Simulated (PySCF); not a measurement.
C2H5ClOSi, SMILES Cl[SiH2]OC=C. Heavy atoms are numbered as in [CH2:1]=[CH:2][O:3][SiH2:4][Cl:5]. Hydrogens are named by the atom that carries them.

Geometry: B3LYP-D3(BJ)/def2-SVP. This is a generated structure with no PubChem entry under its InChIKey; it may be hypothetical. One conformer was computed; it need not be the lowest.

The numbers are results of PBE/def2-TZVP in PySCF, not measurements.

ESP charges are fitted to the potential on shells at 1.4 to 2.0 van der Waals radii. Atomic charges (e), one atom of each kind:

```csv
atom,ESP fit,IAO,Mulliken,meta-Löwdin
C1 (CH2),-0.59,-0.38,-0.29,-0.32
C2 (CH),0.08,…,0.03,0.08
O3,-0.15,-0.55,-0.24,-0.52
Si4 (SiH2),0.19,0.98,0.41,0.86
Cl5,-0.12,-0.31,-0.22,-0.29
H on C1,0.23,…,0.12,0.13
H on C2,0.12,…,0.10,0.11
H on Si4,0.01,…,-0.02,-0.10
```

Problem. Complete the blanks. (The exact figures need the calculation; the answer reports its results.)

Solution. 
- C2 (CH), IAO: 0.05
- H on C1, IAO: 0.16
- H on C2, IAO: 0.14
- H on Si4, IAO: -0.13

Computed Mayer and Wiberg (Löwdin basis) orders of the bonds:
```tsv
bond	Mayer	Wiberg
C1–C2	1.91	2.21
C2–O3	1.04	1.59
O3–Si4	1.19	1.54
Si4–Cl5	1.17	1.84
```
